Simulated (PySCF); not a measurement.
Molecule: 1-bromo-3-fluoropropane, C3H6BrF.

Bonds (- single, = double, # triple, : aromatic): F1-C2, C2-C3, C3-C4, C4-Br5. C2 carries H6, H7; C3 carries H8, H9; C4 carries H10, H11.

Frames of a GFN2-xTB Langevin trajectory at 200 K; GIAO PBE0/pcSseg-1 shieldings in PySCF, gas phase, non-relativistic; equivalent atoms averaged within each frame.

Chemical shifts δ = σref − σ; ¹⁹F (170.95 ppm) vs CFCl3; ¹³C (186.93 ppm), ¹H (31.72 ppm) against TMS; ⁷⁹Br (2622.05 ppm) against HBr, all at this level. The references are static minima.

Q: How do the shifts (ppm) fluctuate along the trajectory?

A: 
```tsv
time (fs)	F1	C2	C4	C3	Br5	H6/H7	H10/H11	H8/H9
optimised geometry	-252.0	85.7	42.7	40.9	304	4.75	3.65	2.09
250	-249.9	84.8	40.6	38.8	291	4.82	3.14	1.82
425	-249.6	83.5	56.9	43.8	465	5.02	4.02	2.37
625	-235.1	88.5	46.9	42.7	360	5.43	3.36	2.68
800	-258.9	84.4	48.2	39.3	345	4.71	4.07	1.89
1000	-233.9	93.7	43.0	42.2	359	5.40	3.65	1.92
mean of frames	-245.5	87.0	47.1	41.4	364	5.08	3.65	2.14
standard deviation	10.7	4.2	6.2	2.2	63	0.33	0.41	0.38
```

5 frames give an uncertainty of the mean of about the standard deviation over 2.2 at best, since frames this close in time may not be independent; classical motion lacks zero-point vibration, and the reference would need the same averaging.

Run times: 6 timed runs behind this (PBE0/pcSseg-1 NMR shielding; inputs of 11 atoms) took 19 to 28 s of wall time each (median 21 s), on one thread of Arm Neoverse N1 (where recorded). Some hosts were shared with other jobs, which can slow a run.
